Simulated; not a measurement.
Reactions of CHAlFNO (`O=C=[N][AlH][F]`).

Program: an electronic-structure code. Geometries: PBE0-D4/def2-TZVP. ΔE: electronic, gas phase. CCSD(T)/CBS adds triple-zeta CCSD(T) − MP2 to the extrapolated MP2 energy (def2 sets, frozen cores). Small cases extrapolate CCSD(T) itself. Functionals use def2-TZVPP. B3LYP here is the variant with VWN-RPA as its local correlation; programs differ in this. No spin–orbit coupling; open shells (•) take unrestricted orbitals. Spin–orbit coupling would lower the free atoms: a little for Al, C, F, O. Bonds to Br are less sure, by a few kJ/mol each and by 10 to 20 or more in all where they break to atoms, as the def2 sets lack core-valence functions. Scalar relativity is left out up to krypton. Each species was taken in one conformer, which may not be the lowest.

| reaction | CCSD(T)/CBS(def2) (kcal/mol) |
| --- | --- |
| `O=C=[N][AlH][F]` + PH₃ → `[F][AlH][PH2]` + `N=C=O` | 23.7 |
| `O=C=[N][AlH][F]` + `C=C(O)[SiH3]` → `C=C([SiH3])[O][AlH][F]` + `N=C=O` | 2.4 |
| `O=C=[N][AlH][F]` → Al• + C• + F• + H• + N• + O• | 642.7 |
| `O=C=[N][AlH][F]` + CH₃SH → `[F][AlH][CH2]S` + `N=C=O` | 36.1 |
| `O=C=[N][AlH][F]` → `[F][AlH]`• + `[N]=C=O`• | ? |
| `O=C=[N][AlH][F]` + `COCF` → `O=C=[N][Al]([F])[F]` + `COC` | -52.9 |
| `O=C=[N][AlH][F]` + `C=C(F)C(F)(F)F` → `O=C=[N][AlH2]` + `F/C=C(\F)C(F)(F)F` | 70.9 |
| `O=C=[N][AlH][F]` + H₂ → `O=C=[N][AlH2]` + H–F | ? |
| `O=C=[N][AlH][F]` + CH₄ → `[CH3][AlH][N]=C=O` + H–F | ? |
| `O=C=[N][AlH][F]` + HBr → `[F][AlH][Br]` + `N=C=O` | -4.2 |

Fill in the missing values. (An estimate is asked.)

The calculation gave: `O=C=[N][AlH][F]` → `[F][AlH]`• + `[N]=C=O`•: +128.5 kcal/mol; `O=C=[N][AlH][F]` + H₂ → `O=C=[N][AlH2]` + H–F: +40.4 kcal/mol; `O=C=[N][AlH][F]` + CH₄ → `[CH3][AlH][N]=C=O` + H–F: +45.0 kcal/mol.

Largest T1 diagnostic: 0.026, for `[N]=C=O`•, so its coupled-cluster energy is less sure.

Extrapolated directly: `O=C=[N][AlH][F]` → Al• + C• + F• + H• + N• + O•; `O=C=[N][AlH][F]` → `[F][AlH]`• + `[N]=C=O`•.

Wall-clock times of runs on species here (2 to 12 atoms): PBE0-D4/def2-TZVPP single point (22 runs), 0.05 to 4.4 s each on 2 to 8 threads; CCSD(T)/def2-TZVPP single point (22 runs), 0.1 s to 5.6 min each on 2 to 8 threads, plus one NVIDIA H100 GPU for 3 of the runs; PBE0-D4/def2-TZVP relaxation (22 runs), 0.15 to 52 s each on 2 to 8 threads; PBE0-D4/def2-TZVP vibrational analysis (21 runs), 0.15 s to 2.5 min each on 2 to 8 threads. They ran on various AMD EPYC, Arm Neoverse and Intel Xeon processors (where recorded). Some hosts and some GPUs were shared, so the times are rough. The program was a development build.
